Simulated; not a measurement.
```xyz
12

O     1.860    1.412   -0.309
C     0.827    0.561   -0.110
C    -0.450    0.966   -0.466
C    -1.496    0.086   -0.257
C    -1.233   -1.159    0.297
N    -0.012   -1.550    0.640
C     0.990   -0.708    0.439
H     2.677    0.997   -0.016
H    -0.602    1.949   -0.896
H    -2.509    0.363   -0.522
H    -2.036   -1.868    0.472
H     1.984   -1.050    0.728
```

Charge 0, multiplicity 1.

(1) List the PBE/def2-TZVPP orbital energies in eV. (Best estimate.)

## Answers

(1) The program gave: Occupied: -511.47, -380.48, -270.88, -269.84, -269.64, -269.39, -269.30, -27.09, -23.61, -20.01, -18.78, -16.17, -15.55, -14.02, -12.78, -12.05, -10.80, -10.63, -10.00, -9.57, -9.14, -9.06, -7.13, -5.89, -5.87. Lowest empty: -1.73, -1.05, -0.03, 0.94, 1.93, 2.05, 2.37, 2.53.
